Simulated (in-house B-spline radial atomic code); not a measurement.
Mc³⁺. Computed with a B-spline radial atomic code. Model: all-electron spherical atom, spin shells full or empty, radial basis limit, no spin-orbit coupling, Breit or QED, empty-state partial waves extrapolated as (l+1/2)^-4, RPA, G0W0 and static COHSEX of the highest shell as one setting changes (uncorrelated shells keep exact exchange).

Configuration taken from the isoelectronic series.

Without the two-electron picture change, core correlation of heavy ions comes too large.

Given: element Mc; charge 3; filled core Rn; hamiltonian one-electron scalar X2C; mean-field start LDA VWN5; highest l of empty states 9; nuclear rms radius 6.1036 fm; highest mean-field shell 7s.

Shell: 5f 7 7, 6d 5 5, 7s 1 1 (electrons up and down).

```csv
lowest nl shells left uncorrelated,RPA correlation energy (hartree),G0W0 level (eV),G0W0 minus most complete (meV),COHSEX level (eV),removal by RPA minus most complete (meV)
0,-11.182,-49.013,0,-51.429,0
1,-10.687,-49.013,0.2,-51.429,-0.1
2,-10.419,-49.013,-0.4,-51.43,0.6
3,?,?,?,?,?
4,-9.4789,-49.015,-1.7,-51.434,2.2
5,-8.8029,-49.014,-0.6,-51.434,1.4
6,-7.6487,-49.007,5.5,-51.424,-3.5
7,?,?,?,?,?
8,-6.8557,-49.014,-1.5,-51.447,3.3
9,-5.7805,-49,12.7,-51.426,-12.2
10,-4.1913,-48.951,61.4,-51.356,-44.5
11,-4.0386,-48.967,45.7,-51.393,-29
12,-3.5328,-48.974,39.2,-51.421,-24
13,-2.6223,-48.949,64.1,-51.361,-54
14,-2.4301,-49.006,6.7,-51.469,-3.4
15,-1.0067,-48.715,298.2,-50.994,-199.5
16,-0.66044,-48.77,242.9,-51.12,-182
17,-0.03958,-47.785,1228.4,-48.879,-1603.2
```

(1) What follows for lowest nl shells left uncorrelated = 7?

(2) What follows for lowest nl shells left uncorrelated = 3?

Results:

(1) RPA correlation energy -7.4545 hartree; G0W0 level -49.015 eV; G0W0 minus most complete -2.4 meV; COHSEX level -51.442 eV; removal by RPA minus most complete 4.1 meV.

(2) RPA correlation energy -9.6941 hartree; G0W0 level -49.012 eV; G0W0 minus most complete 0.7 meV; COHSEX level -51.428 eV; removal by RPA minus most complete -0.3 meV.

Time and hardware: 18 timed runs behind this took 2.3 to 26 s of wall time each (median 13 s), on one thread of Arm Neoverse V1. The hosts were shared with other jobs.
